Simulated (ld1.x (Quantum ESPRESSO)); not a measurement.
Logarithmic derivatives: Ag, ultrasoft

```
Element                 : silver (Ag)
Generator               : ld1.x (Quantum ESPRESSO) 7.5
Type                    : ultrasoft
Functional              : PBE
Relativity              : scalar-relativistic
Frozen core             : [Ar] 3d10
Valence charge          : 19
Reference configuration : 4s2 4p6 4d10 5s0 5p1
Partial waves           : 4s (bound): rcut 1.25, rcutus 1.40 bohr; 5s (bound, empty): rcut 1.25, rcutus 1.40 bohr; 4p (bound): rcut 1.45, rcutus 1.70 bohr; 5p (bound): rcut 1.45, rcutus 1.70 bohr; 4d (bound): rcut 1.00, rcutus 1.30 bohr; 4d channel at -0.1 Ry: rcut 1.00, rcutus 1.30 bohr
Local potential         : all-electron potential smoothed inside 1.00 bohr (lloc = -2)
Core correction         : none
Augmentation charge     : PSQ, inside the norm-conserving radii
```

The phase is arctan(r·u′/u) with u = r·R(r), unwrapped; energies in Ry, scanned from -9 to 5 Ry. A pole is an energy at which the radial function vanishes at the test radius. The pseudo phase is shifted by a multiple of π to meet the all-electron one at the reference energy, and phase errors are pseudo minus all-electron; the curves can meet again beyond the range given. Levels narrower than the energy grid can be missing from the lists of poles.

```csv
channel,radius (bohr),reference energy (Ry),"poles, all-electron","poles, pseudo",unbroken range about the reference energy with phases within 0.05 rad,phase error 1 Ry above the reference energy (rad)
s,1.86,-0.42,-6.92,-6.92,the whole range,-0.003
p,1.86,-0.12,-4.05,-4.05,the whole range,+0.000
d,1.86,-0.69,0.45,0.45,the whole range,-0.000
```

The ghost test of this file was not conclusive. Its overlap operator is not positive definite in a basis up to 400 Ry (lowest eigenvalue p -0.07), so the file is unfit for use: the generalised eigenproblem breaks down once the basis is large enough, and its test numbers describe a broken file.

Phases in the d channel:

```tsv
E (Ry)	all-electron	pseudo
-9.00	1.387	1.387
-8.52	1.381	1.381
-8.04	1.375	1.375
-7.56	1.368	1.368
-7.08	1.361	1.361
-6.60	1.352	1.352
-6.12	1.342	1.342
-5.64	1.331	1.331
-5.16	1.317	1.317
-4.68	1.301	1.301
-4.20	1.280	1.280
-3.72	1.254	1.254
-3.24	1.218	1.218
-2.76	1.165	1.165
-2.28	1.078	1.078
-1.80	0.902	0.901
-1.32	0.414	0.413
-0.84	-0.712	-0.712
-0.36	-1.290	-1.290
0.12	-1.494	-1.494
0.60	-1.597	-1.597
1.08	-1.664	-1.664
1.56	-1.716	-1.716
2.04	-1.763	-1.764
2.52	-1.810	-1.811
3.00	-1.863	-1.864
3.48	-1.926	-1.929
3.96	-2.009	-2.014
4.44	-2.129	-2.138
4.92	-2.317	-2.336
```

Run time: the run behind this took 2.1 s on one thread (processor not recorded).
